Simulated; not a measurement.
The nobelium ion No5+, 97 electrons, occupied as [Rn] 5f(5/2: 6, 7/2: 4) 7p(1/2: 1, 3/2: 0) (not the ground configuration).

Method: Dirac Kohn-Sham, PBE, spin-unpolarised, spherical densities, finite nucleus; Fermi nuclear charge, rms radius 5.9 fm (estimated from 0.836 A^(1/3) + 0.57 fm); computed with a radial shooting solver on a logarithmic mesh with Libxc functionals.

Energy parts (eV):
part                       energy
total                 -1000095.31
kinetic                1306340.27
electron-nucleus      -2650580.39
Hartree                 359926.51
exchange-correlation    -15781.70

Orbitals (lengths in bohr, moments of r in powers of bohr; r(max) is where P^2 peaks; r(90%) holds 90 % of the orbital's charge):
orbital  occ.  eigenvalue (eV)  r(90%)    r(max)      <r^2>
1s1/2       2        -149547.1  0.0218  0.006636  0.0001930
2s1/2       2        -29156.22  0.0764   0.04114   0.002789
2p1/2       2        -28269.93  0.0654   0.02831   0.001866
2p3/2       4        -21784.29  0.0810   0.03864   0.003020
3s1/2       2        -7650.600   0.186    0.1170    0.01816
3p1/2       2        -7233.033   0.178    0.1074    0.01609
3p3/2       4        -5698.931   0.207    0.1276    0.02209
3d3/2       4        -5042.782   0.184   0.09730    0.01636
3d5/2       6        -4752.799   0.191    0.1025    0.01792
4s1/2       2        -2117.216   0.387    0.2591    0.08250
4p1/2       2        -1920.628   0.387    0.2540    0.08108
4p3/2       4        -1500.351   0.441    0.2920     0.1064
4d3/2       4        -1190.816   0.442    0.2784     0.1030
4d5/2       6        -1117.094   0.457    0.2887     0.1106
4f5/2       6        -709.3545   0.448    0.2400    0.09892
4f7/2       8        -688.6234   0.455    0.2444     0.1024
5s1/2       2        -550.5255   0.768    0.5248     0.3329
5p1/2       2        -467.9184   0.795    0.5340     0.3524
5p3/2       4        -356.6037   0.909    0.6085     0.4612
5d3/2       4        -235.3540    1.00    0.6403     0.5464
5d5/2       6        -218.7786    1.04    0.6630     0.5886
5f5/2       6         -82.3853    1.41    0.7589     0.9886
5f7/2       4         -79.5583    1.44    0.7734      1.034
6s1/2       2        -134.7018    1.62     1.075      1.479
6p1/2       2        -107.7860    1.77     1.147      1.741
6p3/2       4         -86.5554    2.06     1.330      2.349
7p1/2       1         -40.8984    3.78     2.561      8.104
7p3/2       0         -36.1093    4.22     2.908      10.18

The highest occupied level is 7p1/2 at -40.898 eV. Summed over all electrons, <r^2> = 46.53 bohr^2, which gives a Langevin (diamagnetic) susceptibility term of -36.9 x 10^-6 cm^3/mol.

The calculation behind this needed 0.27 s (wall time) on one thread (processor not recorded).
